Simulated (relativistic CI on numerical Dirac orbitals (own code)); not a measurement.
# One change at a time: Ac11+

Base calculation: Dirac-Coulomb-Breit CI, KLI orbitals optimised for each configuration, model QED (radiative potential, 1s self-energy scaled to tabulated hydrogen-like ionisation energies), unscaled Slater integrals.

Configuration list (outside the closed core [Kr] 4d10 4f14): 5s2 5p6 5d10, 5s2 5p6 5d9 6s, 5s2 5p6 5d9 5f, 5s2 5p6 5d9 6p, 5s2 5p6 5d9 5g, 5s2 5p5 5d10 5f, 5s2 5p6 5d9 6d, 5s2 5p6 5d9 7s, 5s2 5p6 5d9 7p, 5s2 5p6 5d9 6f, 5s2 5p5 5d10 5g, 5s2 5p5 5d10 6s, 5s2 5p6 5d9 7d, 5s 5p6 5d10 5f, 5s2 5p6 5d9 8s, 5s2 5p6 5d9 8p, 5s2 5p6 5d9 6g, 5s2 5p5 5d10 6p, 5s 5p6 5d10 5g. Double excitations out of closed p, d and f shells are left out; levels of such configurations are missing from the list, as are those of other unlisted configurations, and high levels can miss mixing partners.

Variants: (1) P86 correlation estimate; (2) configuration mixing switched off; (3) one mean potential for all configurations. Shifts of the energy above 5s2 5p6 5d10 1S_0, in cm⁻¹, for the lowest level and the first level of each name with at least 55 % of one term (blank where a level changes its place among those of its configuration and J or its character, or is not in the variant):

```csv
Level,Base,Δ(1),Δ(2),Δ(3)
5s2 5p6 5d10 1S_0,0,0,0,0
5s2 5p6 5d9 6s 3D_3,436479,+6609,+806,-556
5s2 5p6 5d9 6s 3D_1,488630,+6608,+811,-384
5s2 5p6 5d9 6p 3P°_2,594938,+8765,+1847,-214
5s2 5p6 5d9 6p 3F°_2,648913,+8749,+586,+60
5s2 5p6 5d9 6p 3F°_4,684636,+8706,+397,+184
5s2 5p6 5d9 6p 1P°_1,689034,+8227,+3241,+332
5s2 5p6 5d9 5f 3P°_0,693888,+3658,+423,-943
5s2 5p6 5d9 6p 3D°_3,696573,+8760,+4,+285
5s2 5p6 5d9 5f 3P°_1,702021,+4159,-1388,-876
5s2 5p6 5d9 5f 3P°_2,712805,+3652,-742,-951
5s2 5p6 5d9 5f 3H°_6,717053,+3581,+376,-970
5s2 5p6 5d9 5f 3H°_5,717844,+3580,+281,-982
5s2 5p6 5d9 6p 3P°_0,729437,+8703,+422,+380
5s2 5p6 5d9 5f 3G°_5,738976,+3577,-69,-962
5s2 5p6 5d9 5f 3D°_1,749843,+4276,-1127,-830
5s2 5p6 5d9 5f 3H°_4,768319,+3578,+76,-927
5s2 5p6 5d9 5f 3F°_2,777499,+3624,-586,-911
5s2 5p6 5d9 6d 3S_1,907504,+10517,+2068,+754
5s2 5p6 5d9 5f 1P°_1,922379,+3957,+16193,-569
5s2 5p6 5d9 6d 1P_1,927773,+10519,+808,+994
5s2 5p6 5d9 6d 3G_5,929999,+10522,-288,+1002
```

At this charge transitions that keep the count of f electrons are usually good to a few per cent. Levels and lines within the n = 5 or 6 shells can be off by up to 10 % or somewhat more, and those that change n by about 2 %, since core polarisation is missing. Levels that differ in their count of f electrons can be misplaced by several ten thousand cm⁻¹, since the correlation energy of f electrons is missing or only estimated; rates across such gaps can be off by orders of magnitude.

Ionisation energy from one configuration of each of the two ions, the ground ones as tabulated or assumed: base 232.901 eV; P86 correlation estimate 234.671 eV. The NIST ASD value (theoretical) is 233 ± 2.5 eV.

LS names give the leading component of a level, which can be under half, so a name can repeat, a term be missing and a line seem to break the LS rules.

Cost: 4 timed runs behind this took 0.88 to 1.8 s of wall time each, on one thread of Intel Xeon 6975P-C (Granite Rapids). The hosts were shared with other jobs.
